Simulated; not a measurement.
A structure relaxed at r2SCAN-D4/def2-SVP, charge 0, singlet:

```
atom    x (Å)    y (Å)    z (Å)
  C1  -2.7844   0.2375   1.1110
  C2  -2.6922   1.3398   0.0242
  C3  -1.4563  -0.5209   1.1900
  C4  -1.1358  -1.1718  -0.1653
  C5  -1.3023   1.3153  -0.6182
  C6  -1.0419  -0.0544  -1.2657
  C7   0.1954  -1.9386  -0.1091
  C8   0.4945  -2.5773  -1.4684
  C9   0.3497  -0.1021  -1.9171
 C10   0.5881  -1.4741  -2.5543
 C11  -0.3150   0.4452   1.5469
 C12  -0.2214   1.5626   0.4467
 C13   1.0297  -0.2951   1.6312
 C14   1.3100  -0.9496   0.2687
 C15   1.1836   1.5415  -0.1767
 C16   1.4038   0.1680  -0.8313
 C17   2.1511   0.6853   1.9865
 C18   2.2431   1.7888   0.9010
 H19  -3.5989  -0.4719   0.8855
 H20  -3.0162   0.6743   2.0973
 H21  -3.4588   1.1905  -0.7552
 H22  -2.8786   2.3374   0.4572
 H23  -1.5183  -1.3085   1.9635
 H24  -1.9446  -1.8814  -0.4192
 H25  -1.2322   2.1006  -1.3933
 H26  -1.8058  -0.2303  -2.0452
 H27   0.1286  -2.7220   0.6682
 H28  -0.2973  -3.3057  -1.7134
 H29   1.4356  -3.1497  -1.4055
 H30   0.4149   0.6873  -2.6884
 H31  -0.1550  -1.6421  -3.3524
 H32   1.5774  -1.4844  -3.0427
 H33  -0.5310   0.9032   2.5296
 H34  -0.3929   2.5545   0.9037
 H35   0.9603  -1.0835   2.4033
 H36   2.2676  -1.4988   0.3283
 H37   1.2464   2.3261  -0.9531
 H38   2.4062   0.1528  -1.2972
 H39   1.9538   1.1241   2.9795
 H40   3.1043   0.1362   2.0726
 H41   2.0916   2.7890   1.3414
 H42   3.2434   1.8019   0.4355
```

Q: Give its formula and point group.

A: C18H24, a nanocrystal cut from hexagonal diamond. Point group D3h (tolerance 0.1 Å).

Q: Summarise the bond lengths by kind (pairs closer than 1.2 times the sum of covalent radii, bridged metal pairs left out).

A: 24 × C–C 1.53 to 1.57 Å; 24 × C–H 1.10 to 1.11 Å.

The r2SCAN-D4/def2-SVP relaxation behind this (42 atoms in its input) took 29 s on one NVIDIA H100 GPU, with 2 threads of AMD EPYC 7R13. Launch command: `dft run in.yaml --threads 2 --pin off --events-out ev --progress --plain --max-ram 22528MiB --backend cuda --devices 0, --max-vram 18GiB`. The host and GPU were shared with other jobs. The program was a development build.
